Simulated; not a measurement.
Species: Md2+. Configuration: [Rn] 5f12.5 7s0.5 (fractional occupations, a model configuration).

Method: scalar-relativistic Kohn-Sham, PBE, spin-polarised, spherical densities, finite nucleus; open shells are filled with parallel spins first (spin-orbit coupling, left out, can overturn this in heavy ions); Fermi nuclear charge, rms radius 5.89 fm (estimated from 0.836 A^(1/3) + 0.57 fm); computed with a radial shooting solver on a logarithmic mesh with Libxc functionals.

Energy parts (Ry):
part                        energy
total                  -71215.2137
kinetic                 87498.3797
electron-nucleus      -183627.1565
Hartree                 26034.3033
exchange-correlation    -1120.7402

Orbitals (lengths in bohr, moments of r in powers of bohr; <r^-3> diverges for s and p1/2; r(90%) holds 90 % of the orbital's charge):
orbital  occ.  eigenvalue (Ry)  <r^-3>   <1/r>       <r^4>  r(90%)
1s up       1        -10747.56       -   146.7   1.171e-07  0.0221
1s down     1        -10747.56       -   146.7   1.171e-07  0.0221
2s up       1        -2086.475       -   34.66  0.00001525  0.0777
2s down     1        -2086.474       -   34.66  0.00001525  0.0777
2p up       3        -1669.560   71460   27.27  0.00001547  0.0779
2p down     3        -1669.559   71460   27.27  0.00001547  0.0779
3s up       1        -542.9179       -   12.64   0.0005362   0.189
3s down     1        -542.9013       -   12.64   0.0005362   0.189
3p up       3        -429.5837   17990   10.60   0.0006937   0.202
3p down     3        -429.5659   17990   10.60   0.0006937   0.202
3d up       5        -345.0664    1817   9.712   0.0005440   0.190
3d down     5        -345.0522    1817   9.713   0.0005439   0.190
4s up       1        -146.3783       -   5.542     0.01034   0.393
4s down     1        -146.3677       -   5.542     0.01034   0.393
4p up       3        -109.5023    4968   4.740     0.01517   0.433
4p down     3        -109.4935    4967   4.740     0.01517   0.433
4d up       5        -77.29328   465.6   4.273     0.01859   0.457
4d down     5        -77.28332   465.5   4.273     0.01859   0.457
4f up       7        -44.93264   107.7   3.933     0.01866   0.459
4f down     7        -44.91673   107.7   3.933     0.01865   0.459
5s up       1        -34.72923       -   2.571      0.1666   0.783
5s down     1        -34.68090       -   2.572      0.1663   0.783
5p up       3        -22.87393    1292   2.176      0.2854   0.897
5p down     3        -22.81281    1294   2.178      0.2849   0.897
5d up       5        -11.79703   102.0   1.830      0.5462    1.06
5d down     5        -11.72717   102.2   1.831      0.5459    1.06
5f up       7         -1.75693   12.60   1.267       3.985    1.68
5f down   5.5         -1.68892   12.55   1.264       4.084    1.69
6s up       1         -5.87782       -   1.088       4.019    1.74
6s down     1         -5.81759       -   1.086       4.045    1.74
6p up       3         -3.14882   193.0  0.8311       11.18    2.25
6p down     3         -3.10160   191.5  0.8291       11.25    2.25
7s up     0.5         -1.25838       -  0.3999       173.3    4.48
7s down     0         -1.21209       -  0.4030       166.1    4.43

The highest occupied level is 7s up at -17.121 eV. Summed over all electrons, <r^2> = 55.33 bohr^2, which gives a Langevin (diamagnetic) susceptibility term of -43.8 x 10^-6 cm^3/mol. The spin density at the nucleus is 228.1 e/bohr^3 (1s 0.7, 2s -1.0, 3s -8.8, 4s 8.3, 5s -27.0, 6s 20.6, 7s 235.4).

Timing: the run behind this took 0.58 s of wall time on one thread (processor not recorded).
